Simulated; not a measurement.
Isolated molecules relaxed with PBE0-D4/def2-TZVP; ΔE leaves out vibrations. CBS: MP2 limit from def2 TZ/QZ plus the TZ coupled-cluster correction, frozen cores. DFT in def2-TZVPP. B3LYP here is the variant with VWN-RPA as its local correlation; programs differ in this. HSE06 is defined as in plane-wave codes. Scalar relativity is left out up to krypton. Each species was taken in one conformer, which may not be the lowest.

Consider the formal exchange of groups at a Zn–C bond: `F[CH2][ZnH]` + `COBS` → `CO[BH][ZnH]` + `FCS`.

`F[CH2][ZnH]`:

Cartesian coordinates in Å:
```
F -0.191 1.316 1.080
C 0.045 0.681 -0.149
Zn -0.049 -1.272 0.105
H 1.024 1.016 -0.507
H -0.702 1.054 -0.858
H -0.128 -2.795 0.329
```

`COBS`:

Cartesian coordinates in Å:
```
C 0.936 1.213 0.010
O 0.485 -0.008 0.558
B -0.527 -0.701 0.010
S -1.000 -2.247 0.815
H 0.365 1.486 -0.882
H 0.831 1.999 0.761
H 1.992 1.116 -0.252
H -1.098 -0.317 -0.972
H -1.983 -2.540 -0.048
```

`CO[BH][ZnH]`:

Cartesian coordinates in Å:
```
C -0.406 -0.485 -1.529
O 0.391 -0.090 -0.426
B -0.137 0.215 0.775
Zn 1.167 0.781 2.308
H -0.248 0.220 -2.348
H -0.089 -1.477 -1.856
H -1.465 -0.506 -1.259
H -1.344 0.137 0.874
H 2.132 1.205 3.461
```

`FCS`:

```xyz
6

F     1.398   -0.484   -0.386
C     0.031   -0.354   -0.315
S    -0.493    1.291    0.155
H    -0.344   -1.095    0.391
H    -0.386   -0.535   -1.307
H    -0.206    1.177    1.462
```

Is it downhill or uphill in electronic energy at CCSD(T)/CBS, and by how much? (An estimate is asked.)

The calculation gave: Uphill: ΔE = +108.3 kJ/mol.

What do these levels give: ωB97X-V, B2PLYP, revPBE, B3LYP, HSE06, BHLYP? (Best estimate.)

Computed: ωB97X-V 106.5, B2PLYP 109.7, revPBE 102.5, B3LYP 107.1, HSE06 106.3, BHLYP 110.1 kJ/mol.

Largest T1 diagnostic among the species: 0.016.

Leaving LDA and LC-ωPBE aside and taking each functional with its dispersion term where it has one, the values, not all of them listed here, spread over 9.4 kJ/mol, from revPBE-D4 to r2SCAN0-D4. From BLYP to BHLYP (50 % exact exchange), in def2-TZVPP and without D4, ΔE moves by +5.6 kJ/mol.

Wall-clock times of runs on species here (6 to 9 atoms): revPBE-D4/def2-TZVPP single point (4 runs), 1.1 to 2.4 s each; PBE-D4/def2-TZVPP single point (4 runs), 1.4 to 3.1 s each; PBE0-D4/def2-TZVPP single point (4 runs), 1.4 to 3.5 s each; wB97X-V/def2-TZVPP single point (4 runs), 3.9 to 9 s each; PBE0-D4/def2-TZVP relaxation (4 runs), 13 to 32 s each; PBE0-D4/def2-TZVP vibrational analysis (4 runs), 38 s to 2 min each. They ran on 2 to 4 threads of various Arm Neoverse and Intel Xeon processors (where recorded). Some hosts were shared, so the times are rough. The program was a development build.
